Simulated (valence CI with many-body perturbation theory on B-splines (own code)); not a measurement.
## Level structure of Cm46+

Level of theory: valence CI with perturbative core correlation (CI+MBPT): four valence electrons over a frozen Dirac-Fock core [Kr] 4d10, a basis of 7 s, 7 p, 7 d, 7 f, 4 g, 2 h functions for each j, with the one-electron correlation potential Σ1, the two-electron term Σ2, the three-electron term Σ3, Breit, model QED; selected CI, second order for the rest, scaled by the run's own slope (own B-spline code, finite nucleus).

No measured spectrum was set against this ion. As an estimate, large intervals hold to a few tenths of a per cent, small ones and those within an open d or f shell to about a per cent. Excitations out of the core, of the other parity, are not computed and may begin above about 264 eV (a cautious bound); beyond it only levels of the ground parity were kept, without lifetimes.

Levels 91 to 108 of 108, with energies above the lowest level, (4f5/2^4) J=4. "Leading %" is the weight of the configuration and term that name the level; weights of strongly mixed levels are sums over their largest components and can fall short. In the jj column 3d3/2^4 stands for four electrons in 3d with j = 3/2.

| No. | Configuration | Term | J | E (eV) | Leading % | Leading jj | Second component |
| --- | --- | --- | --- | --- | --- | --- | --- |
| 91 | 4f⁴ | ¹F | 3 | 73.89 | 55 | 4f5/2 4f7/2^3 (92 %) | 26 % 4f⁴ ³D |
| 92 | 4f⁴ | ³F | 2 | 74.71 | 48 | 4f5/2 4f7/2^3 (59 %) | 31 % 4f⁴ ³P |
| 93 | 4f⁴ | ³P | 0 | 76.87 | 66 | 4f5/2 4f7/2^3 (64 %) | 34 % 4f⁴ ¹S |
| 94 | 4f⁴ | ¹H | 5 | 78.80 | 36 | 4f7/2^4 (72 %) | 29 % 4f⁴ ³G |
| 95 | 4f⁴ | ¹D | 2 | 78.87 | 30 | 4f7/2^4 (90 %) | 22 % 4f⁴ ³D |
| 96 | 4f⁴ | ¹G | 4 | 79.98 | 64 | 4f5/2 4f7/2^3 (48 %) | 20 % 4f⁴ ³F |
| 97 | 4f⁴ | ³F | 3 | 81.62 | 70 | 4f5/2 4f7/2^3 (98 %) | 16 % 4f⁴ ³D |
| 98 | 4f⁴ | ¹I | 6 | 82.23 | 69 | 4f5/2 4f7/2^3 (89 %) | 19 % 4f⁴ ³H |
| 99 | 4f⁴ | ³H | 5 | 85.01 | 60 | 4f5/2 4f7/2^3 (88 %) | 35 % 4f⁴ ¹H |
| 100 | 4f⁴ | ³P | 1 | 85.21 | 87 | 4f5/2 4f7/2^3 (97 %) | 11 % 4f⁴ ³D |
| 101 | 4f⁴ | ¹D | 2 | 87.25 | 52 | 4f7/2^4 (47 %) | 28 % 4f⁴ ³P |
| 102 | 4f⁴ | ³H | 6 | 87.61 | 55 | 4f7/2^4 (82 %) | 17 % 4f⁴ ¹I |
| 103 | 4f⁴ | ³F | 4 | 88.22 | 44 | 4f7/2^4 (86 %) | 25 % 4f⁴ ¹G |
| 104 | 4f⁴ | ¹S | 0 | 89.71 | 63 | 4f5/2^2 4f7/2^2 (51 %) | 33 % 4f⁴ ³P |
| 105 | 4f⁴ | ¹G | 4 | 91.33 | 43 | 4f7/2^4 (60 %) | 25 % 4f⁴ ³G |
| 106 | 4f⁴ | ¹D | 2 | 99.92 | 63 | 4f7/2^4 (50 %) | 17 % 4f⁴ ³D |
| 107 | 4f⁴ | ¹S | 0 | 112.95 | 66 | 4f7/2^4 (65 %) | 32 % 4f⁴ ³P |
| 108 | 4f³5p | ⁵K | 5 | 524.70 | 42 | 4f5/2^3 5p1/2 (97 %) | 39 % 4f³5p ³I |

Run time: the run behind this took 2.6 min of wall time on one thread of Intel Xeon at 2.3 GHz. The host was shared with other jobs, which can slow a run.
